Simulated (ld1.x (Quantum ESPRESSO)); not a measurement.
## Transferability test, TM potential for polonium

Po, norm-conserving Troullier–Martins (Kleinman–Bylander form), made with ld1.x (Quantum ESPRESSO) 7.5 (PBE, scalar-relativistic). Core [Xe] 4f14 5d10, reference 6s2 6p4. Waves: 6s (bound): rc 1.50 bohr; 6p (bound): rc 2.10 bohr. Local part: the p channel. Core correction: a·sin(br)/r model core, default radius (core density twice the valence density).

Energies are relative to the spin-unpolarised reference configuration 6s2 6p4; without spin polarisation the order of configurations can differ from experiment. The frozen-core shift is the all-electron ΔE with the core orbitals held at their reference shape minus the fully relaxed ΔE.

```json
{"valence configuration": "6s2 6p3", "charge": "+1", "ΔE all-electron (eV)": "9.209", "error AE − PS (meV)": "-9.2", "frozen-core shift (meV)": "+12"}
{"valence configuration": "6s2 6p2", "charge": "+2", "ΔE all-electron (eV)": "26.204", "error AE − PS (meV)": "-50", "frozen-core shift (meV)": "+69"}
{"valence configuration": "6s2 6p1", "charge": "+3", "ΔE all-electron (eV)": "51.713", "error AE − PS (meV)": "-168", "frozen-core shift (meV)": "+228"}
{"valence configuration": "6s2 6p3.5", "charge": "+0.5", "ΔE all-electron (eV)": "3.686", "error AE − PS (meV)": "-2.5", "frozen-core shift (meV)": "+2.9"}
{"valence configuration": "6s0 6p6", "charge": "0", "ΔE all-electron (eV)": "23.232", "error AE − PS (meV)": "-146", "frozen-core shift (meV)": "+96"}
{"valence configuration": "6s1 6p5", "charge": "0", "ΔE all-electron (eV)": "11.456", "error AE − PS (meV)": "-36", "frozen-core shift (meV)": "+25"}
{"valence configuration": "6s2 6p0", "charge": "+4", "ΔE all-electron (eV)": "86.311", "error AE − PS (meV)": "-426", "frozen-core shift (meV)": "+567"}
```

Run time: the calculation behind this needed 2.1 s on one thread (processor not recorded).
